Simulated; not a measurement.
Reaction (cleavage of the Si–B bond): `CO[SiH2][BH][AlH2]` + `O[SiH2]S` → `CO[SiH2]S[SiH2]O` + `[BH2][AlH2]`

Program: an electronic-structure code. Geometries: PBE0-D4/def2-TZVP. ΔE: electronic, gas phase. CCSD(T)/CBS adds triple-zeta CCSD(T) − MP2 to the extrapolated MP2 energy (def2 sets, frozen cores). This one scheme is used for every species. DFT in def2-TZVPP. B3LYP here is the variant with VWN-RPA as its local correlation; programs differ in this. Each species was taken in one conformer, which may not be the lowest.

`CO[SiH2][BH][AlH2]`:

Z-matrix (Å, degrees):
```
C
O 1 1.407
H 1 1.097 2 111.7
H 1 1.091 2 108.3 3 119.4
H 1 1.097 2 111.4 3 -121.4
Si 2 1.649 1 122.3 3 55.6
B 6 1.998 2 117.8 1 -57.0
H 6 1.487 2 104.7 1 177.3
H 6 1.503 2 110.3 1 61.2
Al 7 2.109 6 123.3 2 -166.9
H 7 1.203 6 118.4 2 16.0
H 10 1.592 7 121.3 6 -86.2
H 10 1.593 7 120.0 6 93.5
```

`O[SiH2]S`:

Z-matrix (Å, degrees):
```
Si
S 1 2.133
O 1 1.642 2 113.5
H 1 1.478 2 111.7 3 117.8
H 1 1.484 2 102.9 3 -122.0
H 2 1.344 1 94.6 3 -65.2
H 3 0.959 1 117.2 2 -51.2
```

`CO[SiH2]S[SiH2]O`:

Cartesian coordinates in Å:
```
C -0.822 1.638 -1.064
O 0.102 0.569 -1.181
Si 1.409 0.441 -0.179
S 0.805 0.058 1.823
Si -0.196 -1.793 1.376
O -1.345 -1.601 0.225
H -0.313 2.606 -1.120
H -1.528 1.565 -1.892
H -1.371 1.580 -0.119
H 2.178 1.709 -0.153
H 2.183 -0.690 -0.737
H -0.864 -2.231 2.619
H 0.836 -2.770 0.945
H -1.073 -1.082 -0.542
```

`[BH2][AlH2]`:

```xyz
6

B     0.807    0.348   -0.684
Al   -0.725   -0.313    0.615
H     1.880    0.717   -0.292
H     0.678    0.388   -1.877
H    -0.846   -1.848    1.027
H    -1.794    0.708    1.211
```

| level | ΔE (kJ/mol) | difference from CCSD(T)/CBS |
| --- | --- | --- |
| PBE-D4 | -81.0 | 10.6 |
| r2SCAN-D4 | -87.9 | 3.7 |
| PBE0-D4 | -86.0 | 5.6 |
| B3LYP-D4 | -90.1 | 1.5 |
| ωB97X-V | -89.8 | 1.8 |
| ωB97M-V | -94.1 | -2.5 |
| B2PLYP | -87.0 | 4.6 |
| PBE | -73.0 | 18.6 |
| r2SCAN | -85.7 | 5.9 |
| PBE0 | -78.9 | 12.7 |
| B3LYP | -77.1 | 14.5 |
| HF/def2-TZVPP | -84.7 | 6.9 |
| MP2/def2-TZVPP | -101.4 | -9.8 |
| SCS-MP2/def2-TZVPP | -96.2 | -4.6 |
| CCSD/def2-TZVPP | -86.6 | 5.0 |
| CCSD(T)/def2-TZVPP | -89.2 | 2.4 |
| HF/def2-QZVPP | -84.4 | 7.2 |
| MP2/def2-QZVPP | -102.6 | -11.0 |
| SCS-MP2/def2-QZVPP | -97.3 | -5.7 |
| HF/CBS(def2) | -84.4 | 7.2 |
| MP2/CBS(def2) | -103.8 | -12.2 |
| CCSD/CBS(def2) | -89.1 | 2.5 |
| CCSD(T)/CBS | -91.6 | 0 |

Largest T1 diagnostic among the species: 0.013.

The D4 term adds −12.9 kJ/mol with B3LYP and −7.1 kJ/mol with PBE0; it sums over pairs of atoms, weighted by their polarisabilities, and B3LYP, whose exchange is more repulsive, gets the larger term. In def2-TZVPP, CCSD(T) changes the Hartree–Fock value by −4.5 kJ/mol (the triples alone add −2.6 kJ/mol) and MP2 changes it by −16.6 kJ/mol.

CCSD(T)/CBS has its own doubt, a few kJ/mol and more with outer-core shells, so smaller differences from it don't rank the levels.

Wall-clock times of runs on species here (6 to 14 atoms): PBE-D4/def2-TZVPP single point (4 runs), 0.7 to 3.9 s each on 2 to 4 threads, plus one NVIDIA H100 GPU for one of the runs; r2SCAN-D4/def2-TZVPP single point (4 runs), 1.1 to 7.5 s each on 2 to 4 threads, plus one NVIDIA H100 GPU for one of the runs; wB97X-V/def2-TZVPP single point (4 runs), 2 to 13 s each on 2 to 4 threads, plus one NVIDIA H100 GPU for one of the runs; MP2/def2-QZVPP single point (3 runs), 5.5 to 29 s each on 2 to 4 threads, plus one NVIDIA H100 GPU for one of the runs; PBE0-D4/def2-TZVP relaxation (4 runs), 3.6 to 68 s each on 2 to 4 threads, plus one NVIDIA H100 GPU for one of the runs; CCSD(T)/def2-QZVPP single point, 3.7 min on 2 threads. They ran on various AMD EPYC, Arm Neoverse and Intel Xeon processors. The hosts and some GPUs were shared with other jobs. The program was a development build.
